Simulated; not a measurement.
Q: Coulomb parameter of the 5f shell of neutral nobelium in the model configuration [Rn] 5f13 7s2 7p1, as a second difference U = [E(n + 0.25) + E(n - 0.25) - 2 E(n)] / (0.25)^2 with all orbitals relaxed. "Bare": the charge of the atom changes with n. "Screened": the 7p shell takes up the change at fixed total charge, which measures U(5f,5f) + U(7p,7p) - 2 U(5f,7p). Method: scalar-relativistic Kohn-Sham, PBE, spin-unpolarised, spherical densities, point nucleus; computed with a radial shooting solver on a logarithmic mesh with Libxc functionals. Estimate both.

A: U(bare) = 12.669 eV, U(screened by 7p) = 7.077 eV, against the Slater integral F0(5f,5f) = 24.483 eV with frozen orbitals. The step up makes a negative ion, whose loosely bound charge lowers the bare value.

Time and hardware: 5 timed runs behind this took 0.24 s of wall time each, on one thread (processor not recorded).
